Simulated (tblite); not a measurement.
Parent: `[CH2:1]=[CH:2][SiH2:3][O:4][C:5]([CH3:6])=[S:7]` with C1–C2–Si3–O4 179°, C2–Si3–O4–C5 180°, Si3–O4–C5–C6 180°, C4H8OSSi.

Structures optimised with GFN2-xTB, isolated species. One conformer each, not checked by frequencies here.

| coordinate of the parent | value |
| --- | --- |
| C1=C2 | 1.323 Å |
| C2–Si3 | 1.875 Å |
| Si3–O4 | 1.664 Å |
| O4–C5 | 1.310 Å |
| C5–C6 | 1.493 Å |
| C5=S7 | 1.627 Å |
| C1–C2–Si3 | 122.9° |
| C2–Si3–O4 | 99.3° |
| Si3–O4–C5 | 126.2° |
| O4–C5–C6 | 115.0° |
| O4–C5–S7 | 122.3° |
| C6–C5–S7 | 122.8° |

Problem. How does the shared frame change in `[CH2:1]=[C:2]([SiH2:3][O:4][C:5]([CH3:6])=[S:7])[CH:8]1[CH2:9][CH2:10]1` with C1–C2–Si3–O4 -3°, C2–Si3–O4–C5 -179°, Si3–O4–C5–C6 179°, C1–C2–C8–C9 -28°, C7H12OSSi? Atoms pair as C1 = C1, C2 = C2, Si3 = Si3, O4 = O4, C5 = C5, C6 = C6, S7 = S7 (parent first).

Solution. 
```
   parent   relative  value in the relative  change
    C1=C2      C1=C2                1.328 Å  +0.005
   C2–Si3     C2–Si3                1.879 Å  +0.004
   Si3–O4     Si3–O4                1.661 Å  -0.003
    O4–C5      O4–C5                1.311 Å  +0.001
    C5–C6      C5–C6                1.493 Å   0.000
    C5=S7      C5=S7                1.626 Å  -0.001
C1–C2–Si3  C1–C2–Si3                 124.4°    +1.5
C2–Si3–O4  C2–Si3–O4                 101.9°    +2.6
Si3–O4–C5  Si3–O4–C5                 125.4°    -0.8
 O4–C5–C6   O4–C5–C6                 115.0°     0.0
 O4–C5–S7   O4–C5–S7                 122.2°    -0.1
 C6–C5–S7   C6–C5–S7                 122.8°     0.0
```

Of the parent's bonds, C1–C2 and C2–Si3 change most and about equally (+0.004 to +0.005 Å). Bonds of the relative outside the shared frame: C2–C8 1.484, C8–C9 1.498, C9–C10 1.499, C8–C10 1.502 Å.

Problem. How does the shared frame change in `[CH2:1]=[C:2]([SiH2:3][O:4][C:5]([CH3:6])=[S:7])[C:8](=[O:9])[OH:10]` with C1–C2–Si3–O4 -118°, C2–Si3–O4–C5 -178°, Si3–O4–C5–C6 176°, C1–C2–C8–O9 -170°, C2–C8–O10–H 180°, C5H8O3SSi? Atoms pair as C1 = C1, C2 = C2, Si3 = Si3, O4 = O4, C5 = C5, C6 = C6, S7 = S7 (parent first).

Solution. 
| parent | relative | value in the relative | change |
| --- | --- | --- | --- |
| C1=C2 | C1=C2 | 1.328 Å | +0.005 |
| C2–Si3 | C2–Si3 | 1.886 Å | +0.011 |
| Si3–O4 | Si3–O4 | 1.654 Å | -0.010 |
| O4–C5 | O4–C5 | 1.315 Å | +0.005 |
| C5–C6 | C5–C6 | 1.491 Å | -0.002 |
| C5=S7 | C5=S7 | 1.625 Å | -0.002 |
| C1–C2–Si3 | C1–C2–Si3 | 126.4° | +3.5 |
| C2–Si3–O4 | C2–Si3–O4 | 100.8° | +1.5 |
| Si3–O4–C5 | Si3–O4–C5 | 125.4° | -0.8 |
| O4–C5–C6 | O4–C5–C6 | 114.8° | -0.2 |
| O4–C5–S7 | O4–C5–S7 | 121.9° | -0.4 |
| C6–C5–S7 | C6–C5–S7 | 123.3° | +0.5 |

Of the parent's bonds, C2–Si3 and Si3–O4 change most and about equally (-0.010 to +0.011 Å). Bonds of the relative outside the shared frame: C2–C8 1.469, C8=O9 1.210, C8–O10 1.338 Å.

Problem. How does the shared frame change in `[CH2:1]=[C:2]([CH:3]=[O:4])[SiH2:5][O:6][C:7]([CH3:8])=[S:9]` with C1–C2–C3–O4 180°, C1–C2–Si5–O6 14°, C2–Si5–O6–C7 -75°, Si5–O6–C7–C8 -178°, C5H8O2SSi? Atoms pair as C1 = C1, C2 = C2, Si3 = Si5, O4 = O6, C5 = C7, C6 = C8, S7 = S9 (parent first).

Solution. 
```json
{"parent": "C1=C2", "relative": "C1=C2", "value in the relative": "1.333 Å", "change": "+0.010"}
{"parent": "C2–Si3", "relative": "C2–Si5", "value in the relative": "1.893 Å", "change": "+0.018"}
{"parent": "Si3–O4", "relative": "Si5–O6", "value in the relative": "1.664 Å", "change": "0.000"}
{"parent": "O4–C5", "relative": "O6–C7", "value in the relative": "1.312 Å", "change": "+0.002"}
{"parent": "C5–C6", "relative": "C7–C8", "value in the relative": "1.493 Å", "change": "0.000"}
{"parent": "C5=S7", "relative": "C7=S9", "value in the relative": "1.628 Å", "change": "+0.001"}
{"parent": "C1–C2–Si3", "relative": "C1–C2–Si5", "value in the relative": "128.6°", "change": "+5.7"}
{"parent": "C2–Si3–O4", "relative": "C2–Si5–O6", "value in the relative": "109.9°", "change": "+10.6"}
{"parent": "Si3–O4–C5", "relative": "Si5–O6–C7", "value in the relative": "129.2°", "change": "+3.0"}
{"parent": "O4–C5–C6", "relative": "O6–C7–C8", "value in the relative": "114.8°", "change": "-0.2"}
{"parent": "O4–C5–S7", "relative": "O6–C7–S9", "value in the relative": "122.5°", "change": "+0.2"}
{"parent": "C6–C5–S7", "relative": "C8–C7–S9", "value in the relative": "122.7°", "change": "-0.1"}
```

Of the parent's bonds, C2–Si3 changes most (+0.018 Å). Bonds of the relative outside the shared frame: C2–C3 1.460, C3=O4 1.206 Å.

Problem. How does the shared frame change in `[CH2:1]=[C:2]([O:3][CH3:4])[SiH2:5][O:6][C:7]([CH3:8])=[S:9]` with C1–C2–O3–C4 -3°, C1–C2–Si5–O6 148°, C2–Si5–O6–C7 -55°, Si5–O6–C7–C8 171°, C5H10O2SSi? Atoms pair as C1 = C1, C2 = C2, Si3 = Si5, O4 = O6, C5 = C7, C6 = C8, S7 = S9 (parent first).

Solution. 
```json
{"parent": "C1=C2", "relative": "C1=C2", "value in the relative": "1.329 Å", "change": "+0.006"}
{"parent": "C2–Si3", "relative": "C2–Si5", "value in the relative": "1.893 Å", "change": "+0.018"}
{"parent": "Si3–O4", "relative": "Si5–O6", "value in the relative": "1.658 Å", "change": "-0.006"}
{"parent": "O4–C5", "relative": "O6–C7", "value in the relative": "1.313 Å", "change": "+0.003"}
{"parent": "C5–C6", "relative": "C7–C8", "value in the relative": "1.492 Å", "change": "-0.001"}
{"parent": "C5=S7", "relative": "C7=S9", "value in the relative": "1.627 Å", "change": "0.000"}
{"parent": "C1–C2–Si3", "relative": "C1–C2–Si5", "value in the relative": "125.4°", "change": "+2.5"}
{"parent": "C2–Si3–O4", "relative": "C2–Si5–O6", "value in the relative": "108.3°", "change": "+9.0"}
{"parent": "Si3–O4–C5", "relative": "Si5–O6–C7", "value in the relative": "127.7°", "change": "+1.5"}
{"parent": "O4–C5–C6", "relative": "O6–C7–C8", "value in the relative": "114.7°", "change": "-0.3"}
{"parent": "O4–C5–S7", "relative": "O6–C7–S9", "value in the relative": "122.5°", "change": "+0.2"}
{"parent": "C6–C5–S7", "relative": "C8–C7–S9", "value in the relative": "122.8°", "change": "0.0"}
```

Of the parent's bonds, C2–Si3 changes most (+0.018 Å). Bonds of the relative outside the shared frame: C2–O3 1.367, O3–C4 1.407 Å.

All values are computed, not measured.

Run times: 5 timed runs behind this (GFN2-xTB geometry optimisation; inputs of 15 to 22 atoms) took 1.7 to 9.1 s of wall time each (median 3.5 s), on one thread of various Arm Neoverse and Intel Xeon processors. The hosts were shared, so the times are rough.
